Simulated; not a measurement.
## A series of barriers

Four-centre ligand exchange: in every member these bonds form or tighten: Al–F, C–H; these break or loosen: Al–C, F–H. Only the spectator groups change.

Gas-phase electronic energies, without zero-point energy, by CCSD(T) at an estimated basis limit (MP2 extrapolated from triple and quadruple zeta, plus CCSD(T) − MP2 in triple zeta); the program, def2-TZVPP and QZVPP, frozen cores, on PBE0-D4/def2-TZVP structures. Extrapolation: Hartree–Fock as exp(−7.88 √X), correlation as X^−2.97. All energies, in eV, count from the separated reactants, without counterpoise correction; the start and end structures are the complexes reached by relaxing down from the saddle, and deeper ones may exist. Brackets give SMILES, or, where every atom is bracketed, only which atoms are joined. Steps whose reference was doubtful or whose search ended elsewhere are left out.

| reactants | products | start structure | saddle | end structure |
| --- | --- | --- | --- | --- |
| CH₅Al ([CH3][AlH2]) + HF | AlH₂F ([F][AlH2]) + CH₄ | -0.379 | ? | -2.162 |
| CH₃AlCl₂ ([CH3][Al]([Cl])[Cl]) + HF | AlCl₂F ([F][Al]([Cl])[Cl]) + CH₄ | -0.408 | -0.098 | -1.938 |
| C₂H₆AlF ([CH3][Al]([CH3])[F]) + HF | CH₃AlF₂ ([CH3][Al]([F])[F]) + CH₄ | -0.523 | -0.186 | -2.144 |
| C₂H₇AlO ([CH3][Al]([CH3])[OH]) + HF | CH₄AlFO ([CH3][Al]([OH])[F]) + CH₄ | -0.286 | -0.122 | -2.170 |

Question: What is the height of the saddle for CH₅Al ([CH3][AlH2]) + HF? (To be estimated.)

Answer: Computed: -0.195 eV relative to the separated reactants, the lowest of the series; above its start structure the barrier is -0.195 − (-0.379) ≈ 0.184 eV.

So low a barrier for a moving hydrogen may vanish once zero-point energy is counted.

The T1 diagnostic stays at or below 0.012.

For scale, one of the runs: CCSD(T)/def2-TZVPP, 278 basis functions, launched by `dft run in.yaml --threads 8 --pin off --events-out ev --progress --plain --max-ram 19148MiB`. Hardware: 8 CPU threads of an Intel Xeon, shared host. Wall time 2.4 min; peak host memory 8 GiB.
